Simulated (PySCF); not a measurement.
**`CC=C=C(F)N(C)C`, C₆H₁₀FN**

Geometry:
| atom | x (Å) | y (Å) | z (Å) |
| --- | --- | --- | --- |
| C1 | 3.023 | -0.442 | -0.633 |
| C2 | 2.083 | 0.653 | -0.225 |
| C3 | 0.947 | 0.492 | 0.412 |
| C4 | -0.178 | 0.189 | 1.031 |
| F5 | -0.255 | 0.247 | 2.370 |
| N6 | -1.367 | -0.219 | 0.460 |
| C7 | -1.331 | -0.497 | -0.951 |
| C8 | -2.578 | 0.410 | 0.939 |
| H9 | 3.162 | -0.446 | -1.728 |
| H10 | 2.654 | -1.428 | -0.321 |
| H11 | 4.020 | -0.283 | -0.190 |
| H12 | 2.398 | 1.674 | -0.493 |
| H13 | -2.258 | -1.013 | -1.242 |
| H14 | -0.478 | -1.151 | -1.180 |
| H15 | -1.233 | 0.419 | -1.570 |
| H16 | -2.527 | 0.533 | 2.027 |
| H17 | -2.750 | 1.405 | 0.480 |
| H18 | -3.441 | -0.231 | 0.707 |

The calculation used TDDFT CAM-B3LYP/aug-cc-pVDZ circular dichroism and optical rotation, one conformer, gas phase in PySCF 2.14.0. Geometry: PBE0-D3(BJ)/def2-SVP.

No stereocentre is labelled: unless the shape is locked (an allene, a helicene, a hindered biaryl), the mirror image is equally populated and a measured rotation or CD is zero.

**Question.** Draw the ECD and absorption spectra from the lowest 12 states, each a Gaussian of half-width 0.25 eV at 1/e height.

**Answer.** 
| E (eV) | λ (nm) | Δε (L mol⁻¹ cm⁻¹) | ε (L mol⁻¹ cm⁻¹) |
| --- | --- | --- | --- |
| 3.82 | 324 | +0.24 | 4.52 |
| 3.97 | 312 | +1.81 | 34.8 |
| 4.12 | 301 | +6.78 | 130 |
| 4.27 | 290 | +12.36 | 237 |
| 4.42 | 280 | +10.94 | 214 |
| 4.57 | 271 | +4.47 | 152 |
| 4.72 | 262 | -1.06 | 489 |
| 4.87 | 254 | -7.63 | 1770 |
| 5.02 | 247 | -14.15 | 3240 |
| 5.17 | 240 | -12.55 | 2910 |
| 5.32 | 233 | -4.79 | 1450 |
| 5.47 | 226 | +2.42 | 1210 |
| 5.62 | 220 | +9.88 | 2330 |
| 5.77 | 215 | +16.12 | 3390 |
| 5.92 | 209 | +17.31 | 4860 |
| 6.07 | 204 | +13.12 | 8030 |
| 6.22 | 199 | -2.20 | 10300 |
| 6.37 | 195 | -26.63 | 10200 |
| 6.52 | 190 | -37.51 | 9060 |
| 6.67 | 186 | -31.14 | 7100 |

Δε uses R in velocity form, ε uses f in length form. Only the states computed contribute, so the short-wavelength end is incomplete.

Cost: the PySCF run behind this (18 atoms in its input) took 1.9 min of wall time on one thread of Intel Xeon Platinum 8488C, with a peak memory of 1.2 GiB. The host was shared with other jobs, which can slow a run.
